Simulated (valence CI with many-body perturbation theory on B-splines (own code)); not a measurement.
Rf XL in brief

Method: valence CI with perturbative core correlation (CI+MBPT): five valence electrons over a frozen Dirac-Fock core [Kr] 4d10 4f14, radial functions for each j: 11 s, 11 p, 10 d, 8 f, 5 g, 2 h, with the one-electron correlation potential Σ1, the two-electron term Σ2, the three-electron term Σ3, Breit, model QED; selected CI, second order for the rest, scaled by the run's own slope (own B-spline code, finite nucleus).

The last digits are not significant, and no measured levels were compared; by estimate large intervals hold to a few tenths of a per cent, small ones and those within an open d or f shell to about a per cent. The list stops below the first excitations out of the core. The start configuration was taken from a lighter ion of the sequence.

Levels are named by their leading jj configuration (3d3/2^4 stands for four electrons in 3d with j = 3/2), which in mixed levels can hold well under half, so a name can repeat and another be missing.

Rates and lifetimes use the calculated energies. Strong lines usually hold to 10 to 20 %, long lifetimes can be off by a factor of two.

Task: What is the ground level?

Result: (5s^2 5p1/2^2 5p3/2) J=3/2, composition 49 % 5s2 5p3 2P° + 27 % 5s2 5p3 2D° + 24 % 5s2 5p3 4S°, g = 1.344.

Task: What is the ionisation energy?

Result: 1458.1 eV.

Task: Name the longest-lived excited levels whose lifetime is computed, and their main decay.

Result: (5s^2 5p1/2 5p3/2^2) J=5/2 at 159.80 eV lives 67.9 ns, mostly by E2 to (5s^2 5p1/2^2 5p3/2) J=3/2; (5s^2 5p1/2 5p3/2^2) J=1/2 at 165.15 eV lives 38.5 ns, mostly by M1 to (5s^2 5p1/2^2 5p3/2) J=3/2; (5s^2 5p1/2 5p3/2^2) J=3/2 at 155.80 eV lives 28.1 ns, mostly by M1 to (5s^2 5p1/2^2 5p3/2) J=3/2.

Task: Among levels below 290.46 eV, which E1 lines absorb most strongly from the ground level?

Result: to (5s 5p1/2^2 5p3/2^2) J=3/2 at 4.729 nm, f = 0.563; to (5s^2 5p1/2^2 5d5/2) J=5/2 at 7.027 nm, f = 0.556; to (5s 5p1/2^2 5p3/2^2) J=5/2 at 4.965 nm, f = 0.199.

Task: How well does LS coupling describe the low levels?

Result: Among the lowest 9 levels the leading LS term, summed over configurations, holds 63 % on average. For single configurations the figures are 62 % in LS and 98 % in jj coupling. Terms mix most in the J = 5/2 level at 176.44 eV, where the leading one holds 35 %.

Task: Where does the other parity begin?

Result: At (5s^2 5p1/2^2 5d3/2) J=3/2, 143.03 eV.

Cost: the calculation behind this took 2.4 min of wall time on one thread of Arm Neoverse V1. The host was shared, so the time is rough.
